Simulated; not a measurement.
Steps of a relaxation of `I[SiH2]C1=NC1` with RKS PBE0-D4/def2-TZVP.

```sh
$ dft run in.yaml --threads 4 --pin off --events-out ev --progress --plain --max-ram 10444MiB
```

```yaml
crystal:
  periodic: [false, false, false]
  atoms:
    - {symbol: I, position_ang: [-0.828559, 2.923562, -0.098595]}
    - {symbol: Si, position_ang: [0.576065, 1.070093, -0.904876]}
    - {symbol: C, position_ang: [0.242636, -0.382572, 0.222974]}
    - {symbol: N, position_ang: [0.841927, -1.136735, 1.061732]}
    - {symbol: C, position_ang: [-0.652070, -1.364777, 0.853639]}
    - {symbol: H, position_ang: [0.153915, 0.716937, -2.299526]}
    - {symbol: H, position_ang: [2.019944, 1.467313, -0.842825]}
    - {symbol: H, position_ang: [-1.316985, -1.061121, 1.682515]}
    - {symbol: H, position_ang: [-0.948373, -2.278901, 0.307864]}
basis:
  gaussian: {orbitals: def2-TZVP}
hamiltonian: {xc: pbe0, dispersion: d4}
relax: {f_tol: 0.005, max_steps: 150}
```

Positions (Å) and forces (eV/Å) along the path, 7 of 7 steps:

```xyz
9
step=1 energy=-19601.2723 eV
I    -0.829    2.924   -0.099    0.205   -0.275   -0.117
Si    0.576    1.070   -0.905   -0.001    0.009   -0.018
C     0.243   -0.383    0.223    0.407   -0.771    0.863
N     0.842   -1.137    1.062   -1.027    0.703   -0.940
C    -0.652   -1.365    0.854    0.072   -0.027    0.041
H     0.154    0.717   -2.300    0.086    0.082    0.338
H     2.020    1.467   -0.843   -0.351   -0.101    0.005
H    -1.317   -1.061    1.683    0.401   -0.145   -0.478
H    -0.948   -2.279    0.308    0.208    0.524    0.305
9
step=2 energy=-19601.3148 eV
I    -0.806    2.880   -0.107   -0.156    0.215    0.089
Si    0.571    1.067   -0.899    0.133   -0.244   -0.061
C     0.239   -0.376    0.224    0.169   -0.246    0.223
N     0.834   -1.124    1.049   -0.403    0.203   -0.281
C    -0.651   -1.355    0.848    0.102    0.000    0.028
H     0.146    0.718   -2.278    0.046    0.000    0.069
H     1.999    1.458   -0.831   -0.070   -0.045   -0.015
H    -1.306   -1.055    1.667    0.119   -0.039   -0.131
H    -0.937   -2.260    0.309    0.059    0.156    0.078
9
step=3 energy=-19601.3216 eV
I    -0.817    2.899   -0.101   -0.005    0.008   -0.001
Si    0.565    1.066   -0.895    0.032   -0.084   -0.003
C     0.239   -0.378    0.222   -0.031    0.091   -0.044
N     0.830   -1.122    1.042   -0.037   -0.053    0.032
C    -0.648   -1.354    0.845    0.067    0.006    0.007
H     0.156    0.706   -2.270   -0.022    0.018   -0.005
H     1.994    1.442   -0.831    0.002    0.024    0.010
H    -1.297   -1.054    1.661   -0.005    0.006    0.015
H    -0.933   -2.253    0.309    0.000   -0.014   -0.013
9
step=4 energy=-19601.3221 eV
I    -0.816    2.898   -0.105   -0.001    0.001    0.001
Si    0.568    1.062   -0.896    0.000   -0.020    0.007
C     0.239   -0.377    0.224   -0.001    0.045   -0.029
N     0.829   -1.124    1.044   -0.025   -0.022    0.010
C    -0.648   -1.354    0.846    0.037   -0.005    0.011
H     0.151    0.710   -2.271    0.000    0.000    0.002
H     1.995    1.446   -0.829   -0.001    0.002   -0.001
H    -1.297   -1.056    1.663   -0.006    0.003    0.003
H    -0.933   -2.252    0.308   -0.003   -0.005   -0.005
9
step=5 energy=-19601.3221 eV
I    -0.811    2.900   -0.101   -0.002    0.001   -0.001
Si    0.568    1.062   -0.897   -0.001   -0.017    0.006
C     0.238   -0.377    0.224   -0.002    0.029   -0.020
N     0.827   -1.119    1.049   -0.003   -0.022    0.015
C    -0.646   -1.356    0.846   -0.004    0.014   -0.008
H     0.148    0.710   -2.271   -0.001    0.001    0.002
H     1.995    1.445   -0.832    0.000    0.001   -0.001
H    -1.302   -1.056    1.658    0.005   -0.004    0.006
H    -0.928   -2.255    0.308    0.008   -0.005    0.001
9
step=6 energy=-19601.3222 eV
I    -0.813    2.899   -0.103    0.000    0.000    0.000
Si    0.569    1.062   -0.895   -0.003    0.001   -0.007
C     0.239   -0.376    0.225    0.001    0.003   -0.002
N     0.827   -1.122    1.048    0.001   -0.002    0.005
C    -0.647   -1.355    0.845    0.001    0.000   -0.002
H     0.148    0.709   -2.269    0.000    0.000    0.003
H     1.995    1.447   -0.833    0.001   -0.001    0.002
H    -1.301   -1.057    1.659    0.001   -0.001    0.001
H    -0.929   -2.254    0.306   -0.001    0.000   -0.001
9
step=7 energy=-19601.3222 eV
I    -0.812    2.900   -0.103    0.000    0.000    0.000
Si    0.569    1.062   -0.895    0.001    0.000    0.000
C     0.239   -0.375    0.226   -0.003    0.002    0.001
N     0.827   -1.122    1.048    0.002   -0.002    0.000
C    -0.647   -1.354    0.845    0.001    0.001    0.000
H     0.148    0.707   -2.269    0.000    0.000    0.001
H     1.995    1.446   -0.833    0.000    0.000    0.000
H    -1.301   -1.058    1.659    0.001    0.001   -0.002
H    -0.929   -2.253    0.305    0.000   -0.002    0.001
```

Run time 36 s (4 threads of an Arm Neoverse V1 on a shared host); peak host memory 0.57 GiB.
